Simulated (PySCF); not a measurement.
**Finite-field polarisability of Cl (chlorine, neutral)**

[Ne] 3s2 3p5, 2P determinant. Calculation: PySCF 2.14, in aug-cc-pV(Q+d)Z; the non-relativistic Hamiltonian (point nucleus). Frozen: [Ne]. Energy changes in a uniform field (μhartree):

| axis | F (au) | HF | MP2 | CCSD | CCSD(T) |
| --- | --- | --- | --- | --- | --- |
| x | 0.0039 | -99.958 | -102.682 | -101.930 | -102.619 |
| x | 0.0078 | -399.931 | -410.848 | -407.840 | -410.605 |
| y | 0.0037 | -101.031 | -104.457 | -103.390 | -104.302 |
| y | 0.0074 | -404.324 | -418.064 | -413.789 | -417.449 |

By symmetry the remaining axis equals y.

Problem. Derive α along x at CCSD(T) from the two fields.

Solution. With ΔE = −αF²/2 − γF⁴/24, α = −(16 ΔE(F) − ΔE(2F))/(6F²) = 13.49 bohr³.

Problem. And the mean polarisability at each level?

Solution. The components xx, yy, zz at CCSD(T) are 13.49, 15.23, 15.23, the third axis being equal by symmetry to one of the two computed. Means: HF 14.22, MP2 14.67, CCSD 14.54, CCSD(T) 14.65 bohr³. Reference: 14.6 ± 0.1 bohr³ (recommended; Schwerdtfeger and Nagle, table of static dipole polarizabilities (2023 update)).
